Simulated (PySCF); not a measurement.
## CH3NO3Zn2

CH3NO3Zn2 is a molecule, neutral, singlet. The structure, one conformer, was relaxed in the gas phase by PBE0-D3(BJ)/def2-SVP. No frequency run checks that it is a minimum.

SMILES: N#[C][Zn-]1[OH+][Zn-]([OH])[OH+]1

| atom | x (Å) | y (Å) | z (Å) |
| --- | --- | --- | --- |
| O1 | 3.336 | 0.409 | -0.214 |
| Zn2 | 1.560 | 0.199 | -0.115 |
| O3 | 0.259 | -0.086 | 1.291 |
| Zn4 | -1.323 | -0.186 | 0.226 |
| C5 | -3.210 | -0.437 | 0.438 |
| N6 | -4.355 | -0.586 | 0.561 |
| O7 | -0.061 | 0.100 | -1.184 |
| H8 | 3.655 | 0.551 | -1.110 |
| H9 | 0.383 | -0.158 | 2.239 |
| H10 | -0.200 | 0.167 | -2.130 |

Shieldings: GIAO PBE0/pcSseg-1. Shifts are against computed references at the same level: C TMS (σ 184.4 ppm), H TMS (σ 31.27 ppm). Core levels by delta-SCF with SCAN, pcX-2 on the ionised atom and pcseg-1 elsewhere, spin-free X2C; from the vacuum level, for chosen atoms.

Give the NMR and core-level values of the distinct atoms.


```csv
atoms,bonded to,σ (ppm),δ (ppm),core level (eV)
O1,1 Zn + 1 H,376.3,-,1s 537.30
Zn2,3 O,1623.2,-,-
O3,2 Zn + 1 H,357.3,-,1s 538.83
Zn4,1 C + 2 O,1657.4,-,-
C5,1 N + 1 Zn,58.7,125.7,-
N6,1 C,-104.8,-,1s 404.68
O7,2 Zn + 1 H,354.8,-,1s 538.80
H8,1 O,31.81,-0.54,-
H9,1 O,30.21,1.06,-
H10,1 O,30.38,0.89,-
```

Values are those of this one static structure; atoms that internal rotation interchanges would show their mean in an NMR spectrum.

The core-hole state of N6 is spin-contaminated (⟨S²⟩ 0.84 against 0.75 for a pure doublet), so that value and differences from it are less sure.

Core levels of C5 are left out, their hole states being strongly spin-contaminated.

Which of O1, O3, O7 holds its core electrons tightest, and by how much against the loosest?

O3 (bonded to 2 Zn + 1 H), by 1.53 eV over O1 (bonded to 1 Zn + 1 H).

By CAM-B3LYP/def2-SVPD (TDDFT singlets, Tamm-Dancoff triplets, ionisation by delta-SCF), where does absorption start, and what does vertical ionisation take?

The lowest singlet lies at 5.71 eV (f 0.024), the strongest of the first 6 at 6.50 eV (f 0.115), the lowest triplet at 5.33 eV; vertical ionisation takes 10.91 eV.
